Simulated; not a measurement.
Isolated molecules relaxed with PBE0-D4/def2-TZVP; ΔE leaves out vibrations. CCSD(T)/CBS adds triple-zeta CCSD(T) − MP2 to the extrapolated MP2 energy (def2 sets, frozen cores). For Ga outer-core shells are correlated without core-valence functions, which leaves a few kJ/mol of doubt a bond. Scalar relativity is left out up to krypton. Each species was taken in one conformer, which may not be the lowest.

`S[SiH](Cl)[O][GaH2]` + `CNC` → `C[N](C)[GaH2]` + `O[SiH](S)Cl`  (ligand exchange at a Ga–O bond)

`S[SiH](Cl)[O][GaH2]`:

Z-matrix (Å, degrees):
```
Si
Cl 1 2.057
O 1 1.609 2 111.3
S 1 2.131 2 103.8 3 -121.5
H 1 1.475 2 108.2 3 119.7
Ga 3 1.803 1 135.0 2 -52.8
H 4 1.345 1 92.8 2 -177.0
H 6 1.555 3 116.5 1 9.4
H 6 1.555 3 112.1 1 -171.1
```

`CNC`:

```xyz
10

C    -0.396   -1.092    0.333
N    -0.508    0.091   -0.489
C     0.423    1.127   -0.105
H    -1.077   -1.865   -0.031
H    -0.687   -0.852    1.359
H     0.622   -1.518    0.371
H    -0.370   -0.152   -1.461
H     0.175    1.486    0.898
H     0.339    1.975   -0.789
H     1.477    0.800   -0.087
```

`C[N](C)[GaH2]`:

```xyz
12

C    -0.394    1.016   -0.880
N    -0.013    0.005    0.071
C     0.649   -1.117   -0.541
Ga   -0.334    0.132    1.859
H    -0.892    1.850   -0.381
H     0.479    1.417   -1.416
H    -1.082    0.617   -1.640
H     1.568   -0.810   -1.062
H     0.006   -1.609   -1.286
H     0.923   -1.862    0.210
H    -1.065    1.427    2.334
H     0.155   -1.067    2.731
```

`O[SiH](S)Cl`:

Z-matrix (Å, degrees):
```
Si
S 1 2.127
Cl 1 2.054 2 108.5
O 1 1.628 2 108.5 3 -122.4
H 1 1.471 2 114.2 3 119.7
H 2 1.343 1 93.9 3 -32.2
H 4 0.960 1 118.1 2 53.6
```

| level | ΔE (kJ/mol) |
| --- | --- |
| SCS-MP2/def2-TZVPP | 39.2 |
| SCS-MP2/def2-QZVPP | 38.4 |

Task: What does CCSD(T)/CBS give? (Best estimate.)

Result: Computed: +32.9 kJ/mol. The listed levels differ from it by 6.3, 5.5 kJ/mol.

Largest T1 diagnostic among the species: 0.015.

At CCSD(T), def2-SVP lies +5.4 kJ/mol from the extrapolated value and def2-TZVPP +2.6 kJ/mol. From PBE to PBE0 (25 % exact exchange), in def2-TZVPP and without D4, ΔE moves by +6.1 kJ/mol. Leaving LDA and LC-ωPBE aside and taking each functional with its dispersion term where it has one, the values, not all of them listed here, spread over 19.2 kJ/mol, from PBE-D4 to BHLYP-D4. LDA lies −12.5 kJ/mol from PBE without D4.

CCSD(T)/CBS has its own doubt, a few kJ/mol and more with outer-core shells, so smaller differences from it don't rank the levels.

Wall-clock times of runs on species here (7 to 12 atoms): PBE-D4/def2-TZVPP single point (4 runs), 1.8 to 3.1 s each; PBE0-D4/def2-TZVPP single point (4 runs), 1.8 to 4.9 s each; BHLYP-D4/def2-TZVPP single point (4 runs), 1.7 to 4.8 s each; MP2/def2-QZVPP single point (3 runs), 12 to 26 s each; PBE0-D4/def2-TZVP relaxation (4 runs), 12 s to 3 min each; PBE0-D4/def2-TZVP vibrational analysis (4 runs), 67 s to 2.8 min each. They ran on 2 to 4 threads of Arm Neoverse V1 or Arm Neoverse V2 (where recorded). Some hosts were shared with other jobs. The program was a development build.
